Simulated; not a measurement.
Question: The mean radii <r> (bohr) of the occupied orbitals of an atom or ion are listed with their occupations. All-electron calculation, Dirac Kohn-Sham, PBE, spin-unpolarised, spherical densities, point nucleus. Program: a radial shooting solver on a logarithmic mesh with Libxc functionals.

| orbital | occ. | <r> |
|---|---|---|
| 1s1/2 | 2 | 0.01408 |
| 2s1/2 | 2 | 0.05840 |
| 2p1/2 | 2 | 0.04744 |
| 2p3/2 | 4 | 0.05740 |
| 3s1/2 | 2 | 0.1515 |
| 3p1/2 | 2 | 0.1425 |
| 3p3/2 | 4 | 0.1602 |
| 3d3/2 | 4 | 0.1383 |
| 3d5/2 | 6 | 0.1435 |
| 4s1/2 | 2 | 0.3204 |
| 4p1/2 | 2 | 0.3176 |
| 4p3/2 | 4 | 0.3482 |
| 4d3/2 | 4 | 0.3400 |
| 4d5/2 | 6 | 0.3486 |
| 4f5/2 | 3 | 0.3247 |
| 4f7/2 | 4 | 0.3285 |

Name the element and its charge. Open shells, if any, are shared by 2j + 1.

Answer: Z = 90, thorium, charge +37: Th37+ in [Kr] 4d10 4f7. The 1s radius gives Z: for a bare nucleus <r> = (2 gamma + 1)/(2Z) with gamma = sqrt(1 - (Z/c)^2), 0.01393 bohr for Z = 90, and screening makes it slightly larger (0.01408 here). The occupations add up to 53, and the charge is Z minus that.

Cost: the calculation behind this took 0.11 s of wall time on one thread (processor not recorded).
